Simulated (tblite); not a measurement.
A geometry optimisation, step by step.

Species: C4H3ClP2.
Bonds: Cl1–C2, C2–C3 (aromatic), C3–P4 (aromatic), P4–C5 (aromatic), C5–P6 (aromatic), P6–C7 (aromatic), C2–C7 (aromatic). Hydrogens: H8 on C3; H9 on C5; H10 on C7.

Computed with GFN2-xTB (tblite), gas phase: L-BFGS steps from a force-field or distance-geometry start until the largest atomic force falls under 0.01 eV/Å. 10 of its 18 geometries are shown.

Step 0: E = -533.3424 eV, largest atomic force 2.812 eV/Å
```
atom  x, y, z in Å  |  force x, y, z in eV/Å
Cl1    -2.935    0.166    0.442    0.356  -0.028  -0.072
C2     -1.202    0.067    0.170   -0.208  -0.221   0.165
C3     -0.490    1.237    0.027   -0.642  -0.227   0.035
P4      1.205    1.379   -0.252    1.596   2.236  -0.301
C5      2.109   -0.111   -0.314   -2.339   0.192   0.295
P6      1.072   -1.492   -0.108    1.278  -2.504  -0.056
C7     -0.609   -1.181    0.137   -0.468   0.588   0.025
H8     -1.071    2.170    0.078    0.598  -0.308  -0.083
H9      3.184   -0.178   -0.481   -0.651   0.063   0.101
H10    -1.254   -2.054    0.279    0.479   0.209  -0.109
```

Step 2: E = -533.8049 eV, largest atomic force 1.480 eV/Å
```
atom  x, y, z in Å  |  force x, y, z in eV/Å
Cl1    -2.924    0.165    0.439    0.068  -0.026  -0.013
C2     -1.208    0.065    0.176    0.879  -0.074  -0.089
C3     -0.489    1.234    0.023    0.781   0.169  -0.159
P4      1.250    1.468   -0.261   -0.332  -0.088   0.089
C5      2.021   -0.105   -0.303   -0.610   0.008   0.048
P6      1.108   -1.588   -0.108   -0.285   0.090   0.058
C7     -0.603   -1.175    0.135    0.729  -0.236  -0.093
H8     -1.048    2.160    0.075    0.132   0.064  -0.030
H9      3.136   -0.173   -0.474   -1.458   0.113   0.225
H10    -1.234   -2.045    0.275    0.097  -0.021  -0.034
```

Step 4: E = -534.0115 eV, largest atomic force 0.812 eV/Å
```
atom  x, y, z in Å  |  force x, y, z in eV/Å
Cl1    -2.903    0.162    0.435    0.645  -0.056  -0.088
C2     -1.152    0.061    0.173    0.586  -0.014  -0.126
C3     -0.448    1.242    0.013    0.041   0.189   0.015
P4      1.262    1.515   -0.261   -0.325  -0.740   0.082
C5      1.921   -0.101   -0.292   -0.052  -0.012   0.009
P6      1.117   -1.640   -0.105   -0.239   0.762  -0.001
C7     -0.560   -1.189    0.130    0.001  -0.182   0.038
H8     -1.024    2.156    0.070   -0.025   0.080  -0.013
H9      3.011   -0.163   -0.454   -0.579   0.048   0.083
H10    -1.214   -2.039    0.269   -0.053  -0.074   0.001
```

Step 6: E = -534.0685 eV, largest atomic force 0.525 eV/Å
```
atom  x, y, z in Å  |  force x, y, z in eV/Å
Cl1    -2.866    0.158    0.430    0.518  -0.043  -0.071
C2     -1.115    0.060    0.168   -0.040  -0.021  -0.024
C3     -0.438    1.251    0.011   -0.165   0.073   0.049
P4      1.255    1.504   -0.259   -0.011   0.057  -0.005
C5      1.886   -0.101   -0.288   -0.024   0.012   0.014
P6      1.112   -1.629   -0.104   -0.043  -0.067   0.003
C7     -0.551   -1.198    0.130   -0.169  -0.012   0.044
H8     -1.018    2.160    0.068   -0.092   0.094  -0.001
H9      2.955   -0.159   -0.446    0.142  -0.002  -0.027
H10    -1.211   -2.041    0.268   -0.116  -0.091   0.018
```

Step 8: E = -534.0802 eV, largest atomic force 0.154 eV/Å
```
atom  x, y, z in Å  |  force x, y, z in eV/Å
Cl1    -2.834    0.155    0.426    0.003  -0.010   0.001
C2     -1.109    0.060    0.165    0.032  -0.019  -0.006
C3     -0.443    1.256    0.013    0.028   0.063  -0.001
P4      1.251    1.503   -0.258    0.020   0.150  -0.008
C5      1.882   -0.100   -0.287    0.014   0.003   0.004
P6      1.107   -1.628   -0.104   -0.002  -0.154   0.006
C7     -0.557   -1.203    0.132    0.016  -0.042  -0.001
H8     -1.024    2.166    0.068   -0.087   0.039   0.005
H9      2.953   -0.158   -0.446    0.074  -0.003  -0.017
H10    -1.218   -2.046    0.269   -0.097  -0.026   0.015
```

Step 9: E = -534.0814 eV, largest atomic force 0.077 eV/Å
```
atom  x, y, z in Å  |  force x, y, z in eV/Å
Cl1    -2.830    0.155    0.425   -0.061  -0.005   0.010
C2     -1.107    0.059    0.165    0.073   0.006  -0.009
C3     -0.443    1.258    0.013    0.030   0.039  -0.004
P4      1.251    1.506   -0.258    0.026   0.053  -0.003
C5      1.881   -0.100   -0.287    0.014  -0.004   0.003
P6      1.106   -1.632   -0.104    0.021  -0.051  -0.001
C7     -0.557   -1.204    0.132    0.023  -0.053  -0.003
H8     -1.026    2.167    0.068   -0.074   0.013   0.005
H9      2.953   -0.158   -0.446    0.023  -0.001  -0.009
H10    -1.220   -2.048    0.269   -0.076   0.004   0.011
```

Step 11: E = -534.0824 eV, largest atomic force 0.048 eV/Å
```
atom  x, y, z in Å  |  force x, y, z in eV/Å
Cl1    -2.828    0.154    0.425   -0.013  -0.005   0.002
C2     -1.102    0.059    0.164    0.031   0.007  -0.001
C3     -0.442    1.262    0.013    0.005   0.000  -0.001
P4      1.252    1.510   -0.259    0.020  -0.041   0.002
C5      1.880   -0.100   -0.287    0.007  -0.002   0.002
P6      1.107   -1.635   -0.104    0.025   0.040  -0.005
C7     -0.556   -1.208    0.132    0.007  -0.008  -0.003
H8     -1.030    2.169    0.069   -0.032  -0.027   0.002
H9      2.954   -0.158   -0.447   -0.018   0.000  -0.001
H10    -1.226   -2.048    0.270   -0.032   0.036   0.003
```

Step 13: E = -534.0827 eV, largest atomic force 0.034 eV/Å
```
atom  x, y, z in Å  |  force x, y, z in eV/Å
Cl1    -2.828    0.153    0.425    0.023  -0.005  -0.003
C2     -1.100    0.059    0.164   -0.014   0.003   0.005
C3     -0.441    1.263    0.013    0.000  -0.017   0.000
P4      1.254    1.509   -0.258   -0.001   0.000   0.004
C5      1.881   -0.100   -0.286   -0.001   0.000   0.001
P6      1.108   -1.635   -0.104   -0.001   0.001   0.000
C7     -0.556   -1.209    0.132    0.004   0.016  -0.001
H8     -1.034    2.168    0.069   -0.006  -0.030  -0.001
H9      2.954   -0.158   -0.447    0.000  -0.001  -0.003
H10    -1.229   -2.046    0.270   -0.004   0.034  -0.002
```

Step 15: E = -534.0829 eV, largest atomic force 0.023 eV/Å
```
atom  x, y, z in Å  |  force x, y, z in eV/Å
Cl1    -2.827    0.153    0.425    0.009  -0.002  -0.001
C2     -1.099    0.059    0.164   -0.007   0.001   0.001
C3     -0.441    1.262    0.013    0.002  -0.007   0.001
P4      1.254    1.509   -0.258   -0.010   0.020   0.003
C5      1.881   -0.100   -0.286   -0.001  -0.001   0.000
P6      1.109   -1.635   -0.104   -0.012  -0.018   0.002
C7     -0.555   -1.208    0.132    0.003   0.006   0.001
H8     -1.036    2.165    0.069    0.003  -0.008  -0.002
H9      2.954   -0.158   -0.448    0.010  -0.001  -0.003
H10    -1.231   -2.043    0.270    0.004   0.010  -0.002
```

Step 17: E = -534.0829 eV, largest atomic force 0.002 eV/Å
```
atom  x, y, z in Å  |  force x, y, z in eV/Å
Cl1    -2.826    0.153    0.425   -0.001  -0.001   0.001
C2     -1.099    0.059    0.164    0.001   0.001  -0.001
C3     -0.440    1.262    0.013    0.000   0.000   0.001
P4      1.254    1.509   -0.258   -0.001   0.001   0.002
C5      1.881   -0.100   -0.286    0.000   0.000   0.000
P6      1.109   -1.635   -0.104   -0.001  -0.001   0.000
C7     -0.555   -1.208    0.132    0.001   0.000   0.002
H8     -1.036    2.164    0.069    0.000   0.001  -0.002
H9      2.954   -0.158   -0.448    0.001   0.000  -0.001
H10    -1.232   -2.042    0.270    0.001   0.000  -0.001
```

Task: Summarise the path.

Result: The energy falls by 71.45 kJ/mol from step 0 to step 17; nine tenths of that is first reached at step 4. It never rises by more than 0.2 meV. The largest force goes from 2.812 to 0.002 eV/Å. Among the bonds C3–H8 changes most, from 1.099 to 1.083 Å; the atoms move by 0.134 Å rms after alignment.

Task: Follow the three bonds and two angles with the largest change from start to end.

Result: 
| step | E above end (kJ/mol) | largest force (eV/Å) | C3–H8 (Å) | P4–C5 (Å) | C7–H10 (Å) | P4–C5–P6 (°) | C5–P6–C7 (°) |
| --- | --- | --- | --- | --- | --- | --- | --- |
| 0 | 71.45 | 2.812 | 1.099 | 1.743 | 1.095 | 111.4 | 117.0 |
| 1 | 47.23 | 1.522 | 1.089 | 1.740 | 1.091 | 115.7 | 113.6 |
| 2 | 26.82 | 1.480 | 1.083 | 1.752 | 1.084 | 121.9 | 108.7 |
| 3 | 17.98 | 1.298 | 1.083 | 1.753 | 1.085 | 125.2 | 106.2 |
| 4 | 6.89 | 0.812 | 1.082 | 1.746 | 1.082 | 129.8 | 103.2 |
| 5 | 2.95 | 0.704 | 1.081 | 1.734 | 1.081 | 131.1 | 102.7 |
| 6 | 1.39 | 0.525 | 1.080 | 1.725 | 1.079 | 131.2 | 103.0 |
| 7 | 0.67 | 0.265 | 1.079 | 1.722 | 1.080 | 131.1 | 103.2 |
| 8 | 0.26 | 0.154 | 1.081 | 1.723 | 1.080 | 131.2 | 103.2 |
| 9 | 0.14 | 0.077 | 1.081 | 1.726 | 1.082 | 131.3 | 103.1 |
| 10 | 0.08 | 0.063 | 1.082 | 1.728 | 1.082 | 131.5 | 103.0 |
| 11 | 0.04 | 0.048 | 1.083 | 1.729 | 1.083 | 131.5 | 103.0 |
| 12 | 0.03 | 0.041 | 1.083 | 1.728 | 1.083 | 131.6 | 103.0 |
| 13 | 0.02 | 0.034 | 1.083 | 1.728 | 1.083 | 131.6 | 103.0 |
| 14 | 0.01 | 0.023 | 1.083 | 1.727 | 1.083 | 131.6 | 103.0 |
| 15 | 0.00 | 0.023 | 1.083 | 1.727 | 1.083 | 131.6 | 103.0 |
| 16 | 0.00 | 0.010 | 1.083 | 1.728 | 1.083 | 131.6 | 103.0 |
| 17 | 0.00 | 0.002 | 1.083 | 1.728 | 1.083 | 131.6 | 103.0 |

The cost below is that of the whole relaxation. On one thread of an Arm Neoverse N1, no GPU (shared host), this took 0.2 s wall.
